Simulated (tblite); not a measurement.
C₅H₉BO.
SMILES with atom numbers: `[CH:1]#[C:2][B:3]([CH2:4][CH3:5])[O:6][CH3:7]` (hydrogens: H8 on C1; H9, H10 on C4; H11, H12, H13 on C5; H14, H15, H16 on C7)

Computed with GFN2-xTB (tblite), gas phase: L-BFGS steps from a force-field or distance-geometry start until the largest atomic force falls under 0.01 eV/Å.

Geometry at step 18:
```
atom  x, y, z in Å
C1      0.9272    2.7655    1.0206
C2      0.7105    1.6589    0.5861
B3      0.1947    0.2952    0.0901
C4     -1.3367    0.1657   -0.3765
C5     -2.1678   -0.8061    0.4856
O6      0.8547   -0.8493   -0.0962
C7      2.2311   -1.1081   -0.0184
H8      1.1015    3.7365    1.3999
H9     -1.8677    1.1149   -0.4605
H10    -1.2718   -0.2565   -1.3828
H11    -2.7805   -1.4216   -0.1689
H12    -1.5202   -1.4424    1.0866
H13    -2.8231   -0.2593    1.1602
H14     2.3835   -2.0806    0.4574
H15     2.5950   -1.1864   -1.0489
H16     2.7621   -0.3176    0.5216
```

Task: Give the atomic forces at this geometry.

Result: 
```
atom  Fx (eV/Å)  Fy (eV/Å)  Fz (eV/Å)
  C1     -0.089     -0.331     -0.117
  C2      0.003      0.073      0.158
  B3     -0.028      0.118     -0.116
  C4     -0.022     -0.041      0.020
  C5      0.036      0.128     -0.088
  O6      0.103      0.149      0.092
  C7     -0.126      0.066     -0.092
  H8      0.061     -0.178     -0.092
  H9      0.101     -0.011      0.022
 H10     -0.113      0.075     -0.025
 H11     -0.066     -0.093      0.192
 H12     -0.098     -0.053     -0.133
 H13      0.044     -0.018      0.016
 H14     -0.028      0.106      0.133
 H15      0.173      0.114      0.088
 H16      0.048     -0.103     -0.060
```

The largest, 0.36 eV/Å, acts on C1; the rms over all components is 0.106 eV/Å. The forces sum to zero within rounding, as they must for an isolated molecule in no field.

Task: Give the force on C1 in Eh/bohr and in nN.

Result: 0.362 eV/Å ÷ 51.422 = 0.00704 Eh/bohr, and 0.362 eV/Å × 1.602 = 0.58 nN.

Task: How far is this geometry from the end of the optimisation?

Result: 0.210 eV above it, and 0.390 Å rms away after alignment. The bonds farthest from their final lengths, with half the difference of the two atoms' forces along the bond (positive lengthens):

```
  bond  now (Å)  final (Å)  force along bond (eV/Å)
 C2–B3    1.540      1.532                    +0.03
 C4–C5    1.542      1.534                    -0.10
 C1≡C2    1.208      1.204                    -0.24
 B3–C4    1.606      1.601                    -0.02
 C1–H8    1.057      1.052                    +0.09
C7–H15    1.096      1.093                    -0.04
```

The angle farthest from its final value is C1–C2–B3, 170.7° against 179.4°.

The cost below is that of the whole relaxation. The run took 0.74 s on Arm Neoverse N1, one thread, on a shared host.
